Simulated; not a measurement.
Task: These are the eigenvalues of the occupied orbitals of an atom or ion with whole-number occupations (eV). Calculated with a radial shooting solver on a logarithmic mesh with Libxc functionals: scalar-relativistic Kohn-Sham, PBE, spin-polarised, spherical densities, finite nucleus; Fermi nuclear charge, rms radius of each element as measured or else 0.836 A^(1/3) + 0.57 fm.

| orbital | eigenvalue |
|---|---|
| 1s up | -102038.0 |
| 1s down | -102024.3 |
| 2s up | -23316.09 |
| 2s down | -23306.27 |
| 2p up | -20758.97 |
| 2p down | -20745.06 |
| 3s up | -9374.352 |
| 3s down | -9330.314 |
| 3p up | -8630.403 |

Which element is it, and in what charge state? The configuration may be excited. Open shells, if any, are filled with parallel spins first.

Result: Z = 85, astatine, charge +70: At70+ in [Ne] 3s2 3p3. The list shows which subshells hold electrons but not how many an open one holds; the 1s level, -3749.8 hartree, gives Z - s = 86.6 by -(Z - s)^2/2, which with screening and relativity narrows Z to a few neighbours, and the depths of the outer levels then fix element, charge and occupations together.

The run behind this took 0.14 s of wall time on one thread (processor not recorded).
